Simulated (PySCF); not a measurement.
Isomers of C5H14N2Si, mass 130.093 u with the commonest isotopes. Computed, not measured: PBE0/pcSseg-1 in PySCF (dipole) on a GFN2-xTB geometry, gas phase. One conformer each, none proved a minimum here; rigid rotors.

Problem. Order these by rotational constant C, largest first.
A. `[CH3:1][CH2:2][CH2:3][N:4]1[CH2:5][CH2:6][NH:7][SiH2:8]1` with C1–C2–C3–N4 177°, C2–C3–N4–C5 -174°, C3–N4–C5–C6 179°, N4–C5–C6–N7 36°, C5–C6–N7–Si8 -30°, C6–N7–Si8–N4 13°
B. `[CH3:1]/[CH:2]=[N:3]\[N:4]([SiH3:5])[CH2:6][CH2:7][CH3:8]` with C2–N3–N4–Si5 -10°, N3–N4–C6–C7 -77°, N4–C6–C7–C8 -69°
C. `[CH2:1]=[CH:2][CH2:3][N:4]([NH2:5])[SiH:6]([CH3:7])[CH3:8]` with C1–C2–C3–N4 -121°, C2–C3–N4–N5 -79°, C3–N4–Si6–C7 -145°
D. `[CH2:1]=[CH:2][N:3]([SiH3:4])[C@@H:5]([CH3:6])[CH2:7][NH2:8]` with C1–C2–N3–Si4 7°, C2–N3–C5–C6 -62°, N3–C5–C7–N8 66°, C5–C7–N8–H -58° and -177°
E. `[CH3:1][CH2:2][C@@:3]1([CH3:4])[CH2:5][NH:6][SiH2:7][NH:8]1` with C1–C2–C3–C4 -65°, C2–C3–C5–N6 153°, C3–C5–N6–Si7 -30°, C5–N6–Si7–N8 12°, N6–Si7–N8–C3 11°
F. `[CH3:1][SiH:2]([CH3:3])[NH:4][NH:5][CH:6]1[CH2:7][CH2:8]1` with C1–Si2–N4–N5 168°, Si2–N4–N5–C6 64°, N4–N5–C6–C7 154°
G. `[CH3:1][CH2:2]/[C:3]([CH3:4])=[N:5]\[N:6]([CH3:7])[SiH3:8]` with C1–C2–C3–C4 84°, C3–N5–N6–C7 -172°

Solution. D (1143 MHz), E (1097 MHz), B (928.1 MHz), C (907.0 MHz), G (851.7 MHz), A (799.0 MHz), F (745.5 MHz).

Problem. Order these by out-of-plane moment Σ m c² = (Ia + Ib − Ic)/2, largest first.
A. `[CH2:1]=[CH:2][N:3]([SiH3:4])[C@@H:5]([CH3:6])[CH2:7][NH2:8]` with C1–C2–N3–Si4 7°, C2–N3–C5–C6 -62°, N3–C5–C7–N8 66°, C5–C7–N8–H -58° and -177°
B. `[CH3:1][CH2:2][CH2:3][N:4]1[CH2:5][CH2:6][NH:7][SiH2:8]1` with C1–C2–C3–N4 177°, C2–C3–N4–C5 -174°, C3–N4–C5–C6 179°, N4–C5–C6–N7 36°, C5–C6–N7–Si8 -30°, C6–N7–Si8–N4 13°
C. `[CH3:1][SiH:2]([CH3:3])[NH:4][NH:5][CH:6]1[CH2:7][CH2:8]1` with C1–Si2–N4–N5 168°, Si2–N4–N5–C6 64°, N4–N5–C6–C7 154°
D. `[CH3:1][CH2:2][C@@:3]1([CH3:4])[CH2:5][NH:6][SiH2:7][NH:8]1` with C1–C2–C3–C4 -65°, C2–C3–C5–N6 153°, C3–C5–N6–Si7 -30°, C5–N6–Si7–N8 12°, N6–Si7–N8–C3 11°
E. `[CH3:1][CH2:2]/[C:3]([CH3:4])=[N:5]\[N:6]([CH3:7])[SiH3:8]` with C1–C2–C3–C4 84°, C3–N5–N6–C7 -172°
F. `[CH2:1]=[CH:2][CH2:3][N:4]([NH2:5])[SiH:6]([CH3:7])[CH3:8]` with C1–C2–C3–N4 -121°, C2–C3–N4–N5 -79°, C3–N4–Si6–C7 -145°
G. `[CH3:1]/[CH:2]=[N:3]\[N:4]([SiH3:5])[CH2:6][CH2:7][CH3:8]` with C2–N3–N4–Si5 -10°, N3–N4–C6–C7 -77°, N4–C6–C7–C8 -69°

Solution. A (118.50 u·Å²), D (65.68 u·Å²), G (63.09 u·Å²), F (58.22 u·Å²), C (39.95 u·Å²), E (24.83 u·Å²), B (14.02 u·Å²).

Problem. Order these by dipole moment, smallest first.
A. `[CH3:1]/[CH:2]=[N:3]\[N:4]([SiH3:5])[CH2:6][CH2:7][CH3:8]` with C2–N3–N4–Si5 -10°, N3–N4–C6–C7 -77°, N4–C6–C7–C8 -69°
B. `[CH3:1][CH2:2][CH2:3][N:4]1[CH2:5][CH2:6][NH:7][SiH2:8]1` with C1–C2–C3–N4 177°, C2–C3–N4–C5 -174°, C3–N4–C5–C6 179°, N4–C5–C6–N7 36°, C5–C6–N7–Si8 -30°, C6–N7–Si8–N4 13°
C. `[CH2:1]=[CH:2][N:3]([SiH3:4])[C@@H:5]([CH3:6])[CH2:7][NH2:8]` with C1–C2–N3–Si4 7°, C2–N3–C5–C6 -62°, N3–C5–C7–N8 66°, C5–C7–N8–H -58° and -177°

Solution. B (0.71 D), A (1.01 D), C (1.29 D).

| SMILES | point group | Ia (u·Å²) | Ib (u·Å²) | Ic (u·Å²) | κ | μa (D) | μb (D) | μc (D) |
| --- | --- | --- | --- | --- | --- | --- | --- | --- |
| CCCN1CCN[SiH2]1 | C1 | 127.51 | 533.06 | 632.54 | -0.91 | 0.11 | 0.55 | 0.44 |
| C[SiH](C)NNC1CC1 | C1 | 142.39 | 615.45 | 677.94 | -0.95 | 0.15 | 0.26 | 0.61 |
| C/C=N\N([SiH3])CCC | C1 | 220.27 | 450.46 | 544.56 | -0.72 | 0.42 | 0.74 | 0.55 |
| C=CCN(N)[SiH](C)C | C1 | 233.64 | 440.00 | 557.20 | -0.62 | 1.07 | 0.01 | 0.26 |
| CC/C(C)=N\N(C)[SiH3] | C1 | 223.56 | 419.49 | 593.40 | -0.50 | 0.18 | 0.89 | 0.22 |
| C=CN([SiH3])[C@@H](C)CN | C1 | 268.52 | 410.44 | 441.97 | -0.76 | 1.08 | 0.65 | 0.29 |
| CC[C@@]1(C)CN[SiH2]N1 | C1 | 153.20 | 438.93 | 460.77 | -0.95 | 0.63 | 0.25 | 0.02 |

Time and hardware: 7 timed runs behind this (PBE0/pcSseg-1 NMR shielding; inputs of 22 atoms) needed 32 s to 2 min of wall time each (median 40 s), on one thread of Arm Neoverse V1 or Arm Neoverse V2 (where recorded). Some hosts were shared with other jobs, which can slow a run.
